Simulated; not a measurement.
Consider the substitution at a C–Si bond: `O[SiH](O)C[SiH](F)F` + NH₃ → `NC[SiH](O)O` + `F[SiH2]F`.

Gas-phase electronic energies from the program, PBE0-D4/def2-TZVP geometries. CCSD(T)/CBS is the MP2 limit (def2-TZVPP, def2-QZVPP) plus CCSD(T) − MP2 in def2-TZVPP, frozen cores. This one scheme is used for every species. Functionals use def2-TZVPP. One conformer a species, not always the lowest.

```csv
level,ΔE (kJ/mol)
PBE-D4,120.1
ωB97X-V,117.8
MP2/def2-TZVPP,123.0
CCSD/def2-TZVPP,117.4
MP2/def2-QZVPP,124.8
SCS-MP2/def2-QZVPP,116.9
HF/CBS(def2),106.1
CCSD/CBS(def2),120.8
```

Task: What does CCSD(T)/CBS give? (An estimate is asked.)

Result: the program gave: +122.4 kJ/mol. The listed levels differ from it by -2.3, -4.6, 0.6, -5.0, 2.4, -5.5, -16.3, -1.6 kJ/mol.

Largest T1 diagnostic among the species: 0.012.

The D4 term adds +9.5 kJ/mol with B3LYP and +5.4 kJ/mol with PBE0; it sums over pairs of atoms, weighted by their polarisabilities, and B3LYP, whose exchange is more repulsive, gets the larger term. In def2-TZVPP, CCSD(T) changes the Hartree–Fock value by +12.5 kJ/mol (the triples alone add +1.6 kJ/mol) and MP2 changes it by +16.5 kJ/mol.

B3LYP here is the variant with VWN-RPA as its local correlation; programs differ in this.

CCSD(T)/CBS has its own doubt, a few kJ/mol and more with outer-core shells, so smaller differences from it don't rank the levels.

Wall times of runs on species here (4 to 13 atoms): PBE0-D4/def2-TZVPP single point (4 runs), 0.46 to 3.4 s each on 2 to 4 threads, plus one NVIDIA H100 GPU for one of the runs; PBE0-D4/def2-TZVP relaxation (4 runs), 2.4 to 51 s each on 2 to 4 threads, plus one NVIDIA H100 GPU for one of the runs. They ran on various AMD EPYC and Arm Neoverse processors. The hosts and some GPUs were shared, so the times are rough. The program was a development build.
